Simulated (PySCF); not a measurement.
C$_{3}$H$_{7}$, charge +1, singlet, geometry from GFN2-xTB (a state made from the parent by changing its charge); CCSD(T)/STO-3G run with PySCF.

The PySCF input:
```python
from pyscf import gto, scf, cc

mol = gto.M(
    atom='''
C     1.247020    0.221980    0.190729
C     0.032155   -0.279220   -0.356409
C    -1.275070    0.021593    0.120178
H     1.914255   -0.617450    0.440331
H     1.122607    0.886622    1.042594
H     1.838360    0.704933   -0.602505
H     0.109284   -0.948985   -1.211328
H    -1.814319   -0.913696    0.336031
H    -1.890215    0.408688   -0.706805
H    -1.304604    0.693774    0.974696
''',
    basis='sto-3g',
    charge=1,
    spin=0,
    verbose=4,
)

mf = scf.RHF(mol)
mf.kernel()

mycc = cc.CCSD(mf, frozen=3)
mycc.kernel()
et = mycc.ccsd_t()
print('E(CCSD(T)) = %.10f' % (mycc.e_tot + et))
```

Question: Write the output that PySCF gives for this input, abridged.

Answer: 
```
PySCF version 2.14.0

[INPUT] verbose = 4
[INPUT] num. atoms = 10
[INPUT] num. electrons = 24
[INPUT] charge = 1
[INPUT] spin (= nelec alpha-beta = 2S) = 0
[INPUT] symmetry False subgroup None
[INPUT] Mole.unit = angstrom
[INPUT] Symbol           X                Y                Z      unit          X                Y                Z       unit  Magmom
[...]
nuclear repulsion = 77.245890087336
number of shells = 16
number of NR pGTOs = 66
number of NR cGTOs = 22
basis = sto-3g
ecp = {}

******** <class 'pyscf.scf.hf.RHF'> ********
method = RHF
initial guess = minao
damping factor = 0
level_shift factor = 0
DIIS = <class 'pyscf.scf.diis.CDIIS'>
diis_start_cycle = 1
diis_space = 8
diis_damp = 0
SCF conv_tol = 1e-09
SCF conv_tol_grad = None
SCF max_cycles = 50
direct_scf = True
direct_scf_tol = 1e-13
Set gradient conv threshold to 3.16228e-05
Initial guess from minao.
init E= -116.6800428866
[...]
cycle= 1 E= -115.970682499526  delta_E= 0.709  |g|= 0.349  |ddm|= 3.45
[...]
cycle= 2 E= -116.013947507988  delta_E= -0.0433  |g|= 0.0793  |ddm|= 0.577
[...]
cycle= 3 E= -116.01692537257  delta_E= -0.00298  |g|= 0.0263  |ddm|= 0.128
[...]
cycle= 4 E= -116.017303684792  delta_E= -0.000378  |g|= 0.00539  |ddm|= 0.0525
[...]
cycle= 5 E= -116.017327773704  delta_E= -2.41e-05  |g|= 0.00203  |ddm|= 0.0108
[...]
cycle= 6 E= -116.01733111567  delta_E= -3.34e-06  |g|= 0.000101  |ddm|= 0.00578
[...]
cycle= 7 E= -116.017331122529  delta_E= -6.86e-09  |g|= 9.31e-06  |ddm|= 0.000267
[...]
cycle= 8 E= -116.017331122568  delta_E= -3.98e-11  |g|= 5.97e-07  |ddm|= 2.06e-05
[...]
Extra cycle  E= -116.017331122568  delta_E= -1.14e-13  |g|= 1.41e-07  |ddm|= 8.97e-07
converged SCF energy = -116.017331122568

******** <class 'pyscf.cc.ccsd.CCSD'> ********
CC2 = 0
CCSD nocc = 9, nmo = 19
frozen orbitals 3
max_cycle = 50
direct = 0
conv_tol = 1e-07
conv_tol_normt = 1e-05
diis_space = 6
diis_start_cycle = 0
diis_start_energy_diff = 1e+09
Init t2, MP2 energy = -116.167840972947  E_corr(MP2) -0.150509850378132
Init E_corr(CCSD) = -0.150509850378139
cycle = 1  E_corr(CCSD) = -0.18192793747192  dE = -0.0314180871  norm(t1,t2) = 0.053969
cycle = 2  E_corr(CCSD) = -0.192278948848801  dE = -0.0103510114  norm(t1,t2) = 0.0194049
cycle = 3  E_corr(CCSD) = -0.197854163640072  dE = -0.00557521479  norm(t1,t2) = 0.00881559
cycle = 4  E_corr(CCSD) = -0.198276802904588  dE = -0.000422639265  norm(t1,t2) = 0.00199005
cycle = 5  E_corr(CCSD) = -0.198139320782665  dE = 0.000137482122  norm(t1,t2) = 0.000888642
cycle = 6  E_corr(CCSD) = -0.198125109141499  dE = 1.42116412e-05  norm(t1,t2) = 0.000147531
cycle = 7  E_corr(CCSD) = -0.198118415715036  dE = 6.69342646e-06  norm(t1,t2) = 3.47162e-05
cycle = 8  E_corr(CCSD) = -0.198118546729016  dE = -1.3101398e-07  norm(t1,t2) = 1.07419e-05
cycle = 9  E_corr(CCSD) = -0.198118385468294  dE = 1.61260721e-07  norm(t1,t2) = 2.76254e-06
cycle = 10  E_corr(CCSD) = -0.198118357445697  dE = 2.8022597e-08  norm(t1,t2) = 5.86001e-07
CCSD converged
E(CCSD) = -116.2154494800142  E_corr = -0.1981183574456974
CCSD(T) correction = -0.0024273276441323
E(CCSD(T)) = -116.2178768077
```
